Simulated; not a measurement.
trans-Ru(SiCl3)2(CO)4 (Si2RuC4Cl6O4) was relaxed with r2SCAN-D4 (def2-SVP) in these states: charge +1 doublet, neutral singlet, neutral triplet. The geometries follow in no particular order.

In the def2 sets Ru takes a core potential; there is no spin–orbit coupling.

A:

Cartesian coordinates in Å:
```
Ru 0.0006 -0.0012 0.0004
Si 1.2856 0.0175 -2.1521
Cl 1.1826 -1.8241 -3.0316
Cl 0.5077 1.4519 -3.3839
Cl 3.2279 0.4726 -1.6873
Si -1.2867 -0.0155 2.1514
Cl -0.5016 -1.4364 3.3941
Cl -1.1969 1.8327 3.0185
Cl -3.2255 -0.4857 1.6866
C 1.5098 -0.9451 0.8364
O 2.3833 -1.4896 1.3143
C -1.5091 0.9424 -0.8352
O -2.3830 1.4867 -1.3123
C -0.8390 -1.7259 -0.4323
O -1.3272 -2.7211 -0.6753
C 0.8411 1.7231 0.4327
O 1.3304 2.7178 0.6755
```

B:

Cartesian coordinates in Å:
```
Ru 0.1081 0.1974 0.2824
Si 2.1774 -0.6471 -0.6665
Cl 2.3767 -2.7012 -0.5662
Cl 2.5535 -0.0950 -2.6204
Cl 3.6897 0.1727 0.5030
Si -2.3154 0.2356 0.4220
Cl -2.7507 1.4173 2.0775
Cl -3.2880 1.0740 -1.1952
Cl -3.1730 -1.6147 0.7551
C 0.6865 1.5144 1.6146
O 1.0112 2.4102 2.2491
C -0.5637 -1.2698 -1.3062
O -0.8195 -1.1424 -2.4319
C 0.1357 -1.2682 1.5899
O 0.1624 -2.0964 2.3758
C 0.0296 1.5193 -1.1217
O -0.0204 2.2940 -1.9613
```

C:

```csv
atom,x (Å),y (Å),z (Å)
Ru1,-0.0008,-0.0009,-0.0004
Si2,-0.3723,1.2519,-2.0799
Cl3,-2.3257,1.9220,-2.3340
Cl4,0.8344,2.9380,-2.2602
Cl5,0.0449,0.0854,-3.7556
Si6,0.3730,-1.2509,2.0805
Cl7,-0.8184,-2.9479,2.2599
Cl8,2.3319,-1.9024,2.3392
Cl9,-0.0581,-0.0865,3.7546
C10,-0.8457,-1.5500,-0.8236
O11,-1.3401,-2.4573,-1.3056
C12,0.8436,1.5481,0.8238
O13,1.3381,2.4550,1.3065
C14,-1.7236,0.5649,0.7084
O15,-2.7323,0.8965,1.1237
C16,1.7215,-0.5669,-0.7102
O17,2.7296,-0.8990,-1.1268
```

Q: Judge from the bond lengths which geometry belongs to which state (an estimate).

A: A is the charge +1 doublet (Ru1–C12 1.967 Å, Ru1–Si6 2.507 Å, Ru1–Si2 2.507 Å); B is the neutral triplet (Ru1–C12 2.264 Å, Ru1–Si6 2.428 Å, Ru1–Si2 2.428 Å); C is the neutral singlet (Ru1–C12 1.947 Å, Ru1–Si6 2.456 Å, Ru1–Si2 2.456 Å).

The name describes the singlet; other states may take another shape.

Cost: 3 timed runs behind this (r2SCAN-D4/def2-SVP relaxation; inputs of 17 atoms) took 37 s to 8.1 min of wall time each, on one NVIDIA H100 GPU, with 2 threads of AMD EPYC 7R13. Launch command: `dft run in.yaml --threads 2 --pin off --events-out ev --progress --plain --max-ram 32768MiB --backend cuda --devices 0, --max-vram 18GiB`. The hosts and some GPUs were shared, so the times are rough. The program was a development build.
